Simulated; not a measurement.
Consider the cleavage of the Si–B bond: `CB([SiH3])CF` + `OCF` → `FCO[SiH3]` + `CBCF`.

Computed with an electronic-structure code on PBE0-D4/def2-TZVP structures; ΔE is electronic, products minus reactants. CCSD(T)/CBS adds triple-zeta CCSD(T) − MP2 to the extrapolated MP2 energy (def2 sets, frozen cores). Functionals use def2-TZVPP. One conformer a species, not always the lowest.

```
             level  ΔE (kJ/mol)
            B2PLYP       -101.9
SCS-MP2/def2-TZVPP       -106.6
```

(1) What does CCSD(T)/CBS give? (Best estimate.)

Largest T1 diagnostic among the species: 0.012.

Answers

(1) The program gave: -95.3 kJ/mol. The listed levels differ from it by -6.6, -11.3 kJ/mol.

The D4 term adds +3.8 kJ/mol with B3LYP and +2.3 kJ/mol with PBE0; it sums over pairs of atoms, weighted by their polarisabilities, and B3LYP, whose exchange is more repulsive, gets the larger term. In def2-TZVPP, CCSD(T) changes the Hartree–Fock value by +26.8 kJ/mol (the triples alone add +3.4 kJ/mol) and MP2 changes it by +19.2 kJ/mol.

B3LYP here is the variant with VWN-RPA as its local correlation; programs differ in this.

CCSD(T)/CBS has its own doubt, a few kJ/mol and more with outer-core shells, so smaller differences from it don't rank the levels.

Wall-clock times of runs on species here (6 to 13 atoms): PBE0-D4/def2-TZVPP single point (4 runs), 0.9 to 3.3 s each on 2 to 4 threads; PBE0-D4/def2-TZVP vibrational analysis (3 runs), 24 s to 2 min each on 2 threads. They ran on Arm Neoverse V1 or Intel Xeon Platinum 8559C (where recorded). Some hosts were shared, and the program was a development build.
